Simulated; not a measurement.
Reactions of CH4SSi, SMILES `CS[SiH]`.

Isolated molecules relaxed with PBE0-D4/def2-TZVP; ΔE leaves out vibrations. CBS: MP2 limit from def2 TZ/QZ plus the TZ coupled-cluster correction, frozen cores. This one scheme is used for every species. Elements past krypton have def2 core potentials. For Br, Ge, Sb outer-core shells are correlated without core-valence functions, which leaves a few kJ/mol of doubt a bond. Scalar relativity is left out up to krypton. Each species was taken in one conformer, which may not be the lowest.

```tsv
reaction	HF/CBS(def2) (kJ/mol)	CCSD(T)/CBS(def2) (kJ/mol)
`CS[SiH]` + `CCNC` → `CC[Si]SC` + CH₃NH₂	-18	-34
`CS[SiH]` + `BN([SiH3])[SiH3]` → `[SiH]N([SiH3])[SiH3]` + `BSC`	37	33
`CS[SiH]` + `C[O][Al]([CH3])[OH]` → `C[Si]SC` + `[CH3][Al]([OH])[OH]`	-80	-101
`CS[SiH]` + `CC#[C][GeH2][NH2]` → `CS[Si]N` + `CC#[C][GeH3]`	-91	-91
`CS[SiH]` + `CO[Si](N)(F)F` → `N[SiH]` + `CO[Si](F)(F)SC`	28	26
`CS[SiH]` + `C[Si](O)(O)Br` → `CO[Si](C)(O)Br` + `[SiH]S`	34	49
`CS[SiH]` + `Cl[SiH2][SbH2]` → `CS[Si]Cl` + `[SiH3][SbH2]`	-23	-29
```

Largest T1 diagnostic: 0.016, for `[SiH]S`.

Wall-clock times of runs on species here: PBE0-D4/def2-TZVP vibrational analysis (17 runs), 22 s to 3.5 min each. They ran on 2 to 4 threads of various AMD EPYC and Arm Neoverse processors (where recorded), plus one NVIDIA H100 GPU for 2 of the runs. Some shared hosts and GPUs; development build.
